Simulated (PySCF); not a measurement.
## Do core-level shifts follow atomic charges?

Species: C3H6SSi.
Cartesian coordinates in Å at the GFN2-xTB level; atoms count from 1:
```xyz
11
C3H6SSi angstrom
C      2.037    1.462   -0.480
C      1.589    0.413   -0.099
Si     0.802   -1.147    0.504
S     -1.136   -0.637    1.292
C     -1.854    0.202   -0.154
H      2.446    2.373   -0.814
H      1.511   -1.716    1.636
H      0.617   -2.042   -0.638
H     -1.223    1.039   -0.437
H     -1.947   -0.500   -0.978
H     -2.836    0.556    0.142
```

Binding energies: delta-SCF UKS SCAN, pcX-2 on the ionised atom, pcseg-1 elsewhere, spin-free X2C (PySCF). Charges: PBE0/pcSseg-1 ground-state density, for the ionised atom.

```tsv
atom	environment	C 1s (eV)	Mulliken (e)	IAO (e)	Hirshfeld (e)	ESP (e)
C2	alkyne carbon	290.35	-0.195	-0.339	-0.156	-0.096
C1	terminal alkyne carbon	290.52	-0.176	-0.180	-0.076	-0.342
C5	S-methyl carbon	291.26	-0.402	-0.499	-0.117	-0.422
```

Q: How well does each charge scheme correlate with the binding energies over these sites?

A: Hirshfeld: r = 0.17, slope 2.0 eV per e; IAO: r = -0.77, slope -2.3 eV per e; ESP: r = -0.81, slope -2.3 eV per e; Mulliken: r = -0.97, slope -3.8 eV per e. On 3 points no scheme stands out.

Q: The point-charge model writes a binding energy as kq + V + constant, with V the potential of the other atoms' charges at the site. What does it give with the Hirshfeld charges?

A: V = Σ 14.40 eV Å × q/r over all other atoms: +1.29 eV at C2, +0.34 eV at C1, +1.52 eV at C5. Fitting binding energy − V to q gives k = 14.1 eV per e and leaves an rms residual of 0.06 eV, against 0.39 eV for the fit on q alone. The model has no term for differences in relaxation between sites.

The unrestricted hole states depart most from a pure doublet (⟨S²⟩ = 0.75; over 0.85 named) for C 1s of C2 (0.85), which makes this value less certain. The structure is a single GFN2-xTB conformer in the gas phase; no vibrational or solvent corrections.

Time and hardware: of two timed runs behind this (inputs of 11 atoms), the shorter took 31 s of wall time and the longer 2.5 min, on one thread of Intel Xeon at 2.5 GHz. Of these: PBE0/pcSseg-1 NMR shielding, 31 s. The hosts were shared with other jobs.
